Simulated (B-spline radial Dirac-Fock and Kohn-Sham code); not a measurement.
# Radiative decay of the 2s hole in Es³⁺

System: Es³⁺, configuration [Rn] 5f10.

Input file task.json (cfg lists n, l and occupation; rrms is the nuclear radius in fm):

```json
{"items": [{
  "Z": 99,
  "q": 3,
  "cfg": [[1, 0, 2], [2, 0, 2], [2, 1, 6], [3, 0, 2], [3, 1, 6], [3, 2, 10], [4, 0, 2], [4, 1, 6], [4, 2, 10], [4, 3, 14], [5, 0, 2], [5, 1, 6], [5, 2, 10], [5, 3, 10], [6, 0, 2], [6, 1, 6]],
  "A": 252,
  "rrms": 5.8505,
  "do": ["binding", "quiet", "decay"],
  "holes": ["K", "L1", "L2", "L3", "M1", "M2", "M3", "M4", "M5", "N1", "N2", "N3", "N4", "N5", "N6", "N7"]
}]}
```

Run with: `python xray_run.py task.json out`

These are calculated numbers from a radial atomic solver; the model is independent-particle radiative and Coulomb Auger rates from relativistic LDA hole-state orbitals, with Dirac-Fock energies.

```
       line  multipole  energy (eV)  width (meV)  share (%)
      L1-L3         E1       6409.3          298       8.30
Lβ4 (L1-M2)         E1      20225.2         1300       36.1
Lβ3 (L1-M3)         E1      21522.6          917       25.5
      L1-M4         E2      22172.9         70.2       1.95
      L1-M5         E2      22421.2          104       2.89
Lγ2 (L1-N2)         E1      25098.5          358       9.95
Lγ3 (L1-N3)         E1      25452.0          303       8.42
      L1-N4         E2      25758.8         12.5      0.348
      L1-N5         E2      25821.9         20.2      0.563
      L1-O2         E1      26434.8         94.4       2.63
Lγ4 (L1-O3)         E1      26524.0         81.7       2.27
      L1-O4         E2      26645.5         2.53     0.0704
      L1-O5         E2      26659.0         4.14      0.115
      L1-P2         E1      26760.1         17.0      0.474
      L1-P3         E1      26775.6         13.6      0.377
```

The listed lines hold 100.0 % of the radiative rate. The radiative width is 3.60 eV in the length form and 3.63 eV in the velocity form; the two differ because the transition energies are not eigenvalue differences of the potential that gave the orbitals.
